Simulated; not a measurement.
Species: AsH3, charge 0, singlet. AsH3 (arsane, SMILES [AsH3]).
B3LYP-D3(BJ)/def2-TZVP minimum from the program:
```
As
H 1 1.5252
H 1 1.5252 2 92.02
H 1 1.5252 2 92.02 3 -92.09
```

Property: atomisation energy (electronic, to ground-state atoms), in kJ/mol. UHF or UKS for unpaired electrons; spin-orbit terms are left out. Correlated methods leave the cores frozen (noble-gas shells, and filled d and f shells in the p block). No relativity. CBS(X,Y): correlation extrapolated as X^-3, Hartree-Fock from the larger set (Q,5: extrapolated as (X+1)exp(-9√X)). A bracket is a step between two methods taken in the basis named. Double hybrids freeze cores in their MP2 part. Where a partner has so few electrons that a lower coupled-cluster level is exact, that level stands in.

CCSD(T)/CBS(cc-pVQZ,cc-pV5Z) + [CCSDT(Q) - CCSD(T)]/cc-pVQZ + [CCSDTQ - CCSDT(Q)]/cc-pVDZ gives 914.4 kJ/mol.

Problem. What does PBE/def2-TZVPD give here, and how do the other levels compare?

Solution. PBE gives 913.6 kJ/mol, 0.8 kJ/mol below it. Differences of the others: r2SCAN/def2-TZVPD 4.8; B3LYP/def2-TZVPD 19.2; PBE0/def2-TZVPD -13.6; wB97M-V/def2-TZVPD 7.3; B2PLYP/def2-TZVPD -10.3; CCSD(T)/CBS(cc-pVQZ,cc-pV5Z) -0.9 kJ/mol. PBE and CCSD(T) lie equally near: the 0.1 kJ/mol between them is less than the basis extrapolation and frozen cores leave open. The other levels lie further off.
